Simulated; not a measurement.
At, configuration [Hg] 6p5. All-electron calculation, scalar-relativistic Kohn-Sham, PBE, spin-polarised, spherical densities, point nucleus; open shells are filled with parallel spins first (spin-orbit coupling, left out, can overturn this in heavy ions). Program: a radial shooting solver on a logarithmic mesh with Libxc functionals.

Local quantities along the radius. ELF = 1/(1 + alpha^2) is the electron localisation function; alpha = (tau - tau_W)/tau_unif compares the Pauli kinetic energy density with that of the uniform gas (summed over spins). tau is taken from the large components.

```
   r/bohr * ELF (the largest magnitude, 1, reaches the edge; | marks zero)
 0.001087 |                                                      *
 0.001266 |                                                      *
 0.001473 |                                                      *
 0.001715 |                                                      *
 0.002013 |                                                      *
 0.002343 |                                                      *
 0.002728 |                                                      *
 0.003176 |                                                      *
 0.003697 |                                                      *
 0.004304 |                                                      *
 0.005011 |                                                      *
 0.005833 |                                                      *
 0.006791 |                                                     *
 0.007905 |                                                    *
 0.009203 |                                                   *
  0.01071 |                                                *
  0.01247 |                                          *
  0.01452 |                                 *
   0.0169 |                        *
  0.01968 |                   *
  0.02309 |                  *
  0.02688 |                     *
   0.0313 |                            *
  0.03644 |                                   *
  0.04242 |                                       *
  0.04938 |                                       *
  0.05749 |                                   *
  0.06692 |                          *
  0.07791 |                   *
   0.0907 |                   *
   0.1056 |                           *
   0.1229 |                                   *
   0.1431 |                                      *
   0.1666 |                                  *
   0.1939 |                      *
   0.2258 |               *
   0.2649 |                      *
   0.3084 |                                 *
   0.3591 |                                      *
    0.418 |                                    *
   0.4866 |                           *
   0.5665 |                  *
   0.6595 |                  *
   0.7678 |                            *
   0.8939 |                                   *
    1.041 |                                  *
    1.211 |                           *
     1.41 |                    *
    1.642 |                   *
    1.911 |                         *
    2.225 |                                 *
     2.59 |                                     *
     3.04 |                                    *
    3.539 |                               *
     4.12 |                      *
    4.796 |           *
    5.583 |    *
      6.5 |*
    7.567 *
    8.809 *
```

On this mesh the ELF has minima near r = 0.023, 0.078, 0.23, 0.57, 1.6 bohr, which separate the shells, and maxima near 0.049 (0.73), 0.14 (0.71), 0.36 (0.72), 0.89 (0.66), 2.6 (0.69).

Self-consistent cycle (total energy in hartree, residual of the potential): 1: -22864.17218, 9e+00; 2: -22867.78458, 5e+00; 3: -22868.07671, 9e-01; 4: -22867.91843, 1e-01; 5: -22867.92536, 3e-02; 6: -22867.93146, 7e-03; 7: -22867.93151, 3e-03; 8: -22867.93151, 3e-04; 9: -22867.93151, 6e-05; 10: -22867.93151, 3e-05; 11: -22867.93151, 2e-06; 12: -22867.93151, 6e-08; 13: -22867.93151, 8e-09.

The run behind this took 0.43 s on one thread (processor not recorded).
